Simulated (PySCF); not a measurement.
## Electron correlation in Am⁵⁸⁺ (americium, charge +58)

[Kr] 4d1, 2D determinant. Calculation: PySCF 2.14, in an even-tempered Gaussian basis (18 s from 8.6 bohr⁻², ratio 2.5; 14 p from 11 bohr⁻², ratio 2.5; 8 d from 11 bohr⁻², ratio 2.5; 4 f from 45 bohr⁻², ratio 2.7; 3 g from 68 bohr⁻², ratio 2.7); the spin-free X2C one-electron Hamiltonian (Gaussian nucleus). Frozen: [Ar] 3d10; 9 electrons correlated; the 36 highest virtual orbitals of each spin left out.

| level | correlation energy (mhartree) |
| --- | --- |
| CCSD | -314.90 |
| (T) | -0.88 |
| CCSD(T) | -315.78 |

Diagnostics: T1 = 0.00029, D1 = 0.0007, largest double amplitude 0.020.

Spin-orbit coupling, absent here, splits the open shell strongly.

Cost of the coupled-cluster step: 96 s of wall time on 1 thread of Neoverse-V1 (shared host), for 9 correlated electrons.

At this charge the one-electron X2C treatment keeps the bare 1/r₁₂, with no two-electron picture change or Breit term. The effect here is smaller than on the frozen 1s shell; and a scalar Hamiltonian misses the large spin-orbit splitting of the p shells.
